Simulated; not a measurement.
Family: 14-atom H-ended SiGe nanodots. Gas-phase values, no solvent. Each species was relaxed from one start; no search for lower structures was made at this level. All members: neutral, multiplicity 1. Level: PBE0-D3(BJ)/def2-SVP // PBE-D3(BJ)/def2-SVP, beside PBE-D3(BJ)/def2-SVP at the same geometries.  The sites of the replaced atoms aren't shown; other arrangements give other values. Orbital energies are measured against the vacuum level.

```json
[
 {"species": "Si14H20 nanodot", "HOMO, PBE (eV)": "-6.34", "HOMO, PBE0-D3(BJ) (eV)": "-7.34"},
 {"species": "Si12Ge2H20 nanodot, form with Ge on one chosen set of sites", "HOMO, PBE (eV)": "-6.29", "HOMO, PBE0-D3(BJ) (eV)": "-7.28"},
 {"species": "Si10Ge4H20 nanodot, form with Ge on one chosen set of sites", "HOMO, PBE (eV)": "-6.27", "HOMO, PBE0-D3(BJ) (eV)": "-7.25"},
 {"species": "Si8Ge6H20 nanodot, form with Ge on one chosen set of sites", "HOMO, PBE (eV)": "-6.23", "HOMO, PBE0-D3(BJ) (eV)": "withheld"},
 {"species": "Si6Ge8H20 nanodot, form with Ge on one chosen set of sites", "HOMO, PBE (eV)": "-6.19", "HOMO, PBE0-D3(BJ) (eV)": "-7.17"},
 {"species": "Si4Ge10H20 nanodot, form with Ge on one chosen set of sites", "HOMO, PBE (eV)": "-6.16", "HOMO, PBE0-D3(BJ) (eV)": "-7.12"},
 {"species": "Si2Ge12H20 nanodot, form with Ge on one chosen set of sites", "HOMO, PBE (eV)": "-6.11", "HOMO, PBE0-D3(BJ) (eV)": "-7.07"},
 {"species": "Ge14H20 nanodot", "HOMO, PBE (eV)": "-6.09", "HOMO, PBE0-D3(BJ) (eV)": "-7.04"}
]
```

Task: Fit y = a + b·x, y being the HOMO at the first level, to the 7 complete rows by least squares, with x = the PBE value in eV. Give a, b and the rms residual, and predict the withheld value.

Result: Means of the 7 rows: x̄ = -6.2071, ȳ = -7.1814 eV. Σ(x − x̄)² = 0.054143 and Σ(x − x̄)(y − ȳ) = 0.064029, so b = 1.183 and a = ȳ − b·x̄ = 0.162 eV. The rms residual is 0.005 eV. At x = -6.23 the line gives -7.21 eV. The run for Si8Ge6H20 nanodot, form with Ge on one chosen set of sites gave -7.21 eV, so the line is off by 0.00 eV, within twice the rms residual.

Codes: unnamed code.
